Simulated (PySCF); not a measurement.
**Finite-field polarisability of I+ (iodine, charge +1)**

[Kr] 4d10 5s2 5p4, high-spin 3P determinant. Calculation: PySCF 2.14, in aug-cc-pVTZ-PP with ECP28MDF; scalar relativity through the core potential. Frozen: 4s2 4p6 4d10. Energy changes in a uniform field (μhartree):

```tsv
axis	F (au)	HF	MP2	CCSD	CCSD(T)
x	0.0032	-101.222	-101.611	-101.423	-101.533
x	0.0064	-404.950	-406.511	-405.761	-406.203
y	0.0031	-100.250	-101.346	-101.077	-101.330
y	0.0062	-401.125	-405.517	-404.441	-405.456
```

By symmetry the remaining axis equals x.

Task: Derive α along x at CCSD(T) from the two fields.

Result: With ΔE = −αF²/2 − γF⁴/24, α = −(16 ΔE(F) − ΔE(2F))/(6F²) = 19.83 bohr³.

Task: And the mean polarisability at each level?

Result: The components xx, yy, zz at CCSD(T) are 19.83, 21.09, 19.83, the third axis being equal by symmetry to one of the two computed. Means: HF 20.13, MP2 20.26, CCSD 20.22, CCSD(T) 20.25 bohr³.
